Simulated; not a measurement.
Hg XVI, 65 electrons, occupied as [Kr] 4d10 4f14 5s2 5p3. Method: scalar-relativistic Kohn-Sham, r2SCAN, spin-polarised, spherical densities, finite nucleus; open shells are filled with parallel spins first (spin-orbit coupling, left out, can overturn this in heavy ions); meta-GGA in the generalised Kohn-Sham scheme; Fermi nuclear charge, rms radius 5.4648 fm; computed with a radial shooting solver on a logarithmic mesh with Libxc functionals.

Local quantities along the radius. ELF = 1/(1 + alpha^2) is the electron localisation function; alpha = (tau - tau_W)/tau_unif compares the Pauli kinetic energy density with that of the uniform gas (summed over spins); 4 pi r^2 rho is in e/bohr. tau is taken from the large components.

r (bohr)    ELF    alpha  4 pi r^2 rho
0.001624  0.999  0.02672         21.90
0.00186   0.999  0.02852         26.29
0.002131  0.999  0.03076         31.38
0.002442  0.999  0.03355         37.22
0.002797  0.999  0.03706         43.82
0.003205  0.998  0.04153         51.16
0.003672  0.998  0.04727         59.16
0.004207  0.997  0.05477         67.67
0.004819  0.996  0.06471         76.45
0.005477  0.994  0.07723         84.66
0.006275  0.991  0.09539         92.92
0.00719   0.986   0.1209         100.2
0.008237  0.976   0.1576         106.0
0.009437  0.957   0.2114         109.8
0.01081   0.922   0.2913         111.3
0.01239   0.856   0.4103         110.5
0.01419   0.746   0.5838         107.6
0.01626   0.598   0.8205         103.7
0.01863   0.453    1.099         100.1
0.02134   0.359    1.337         98.46
0.02445   0.333    1.417         100.4
0.02801   0.375    1.290         106.9
0.03209   0.477    1.047         117.7
0.03677   0.601   0.8144         130.7
0.04212   0.698   0.6579         142.7
0.04826   0.742   0.5900         149.8
0.05529   0.726   0.6140         149.2
0.06335   0.642   0.7471         141.0
0.07258   0.498    1.004         128.8
0.08315   0.373    1.296         118.9
0.09526   0.350    1.363         116.8
0.1091    0.443    1.121         123.9
0.125     0.594   0.8268         134.8
0.1433    0.698   0.6575         140.2
0.1641    0.710   0.6397         132.9
0.188     0.606   0.8072         113.5
0.2154    0.402    1.219         91.55
0.2468    0.283    1.591         78.41
0.2828    0.356    1.346         78.86
0.324     0.552   0.9014         87.00
0.3712    0.686   0.6763         91.51
0.4218    0.714   0.6323         85.75
0.4833    0.663   0.7134         69.93
0.5537    0.542   0.9192         50.74
0.6344    0.409    1.203         34.45
0.7268    0.354    1.350         23.30
0.8327    0.407    1.207         16.02
0.954     0.513   0.9746         10.61
1.093     0.575   0.8594         6.218
1.252     0.533   0.9353         3.007
1.435     0.365    1.318         1.140
1.644     0.145    2.428        0.3248
1.883     0.029    5.829       0.06706
2.157     0.003    18.34      0.009629
2.472     0.000    77.22     0.0009179

On this mesh the ELF has minima near r = 0.024, 0.095, 0.25, 0.73 bohr, which separate the shells, and maxima near 0.048 (0.74), 0.16 (0.71), 0.42 (0.71), 1.1 (0.58).

Cost: the calculation behind this took 0.24 s on one thread (processor not recorded).
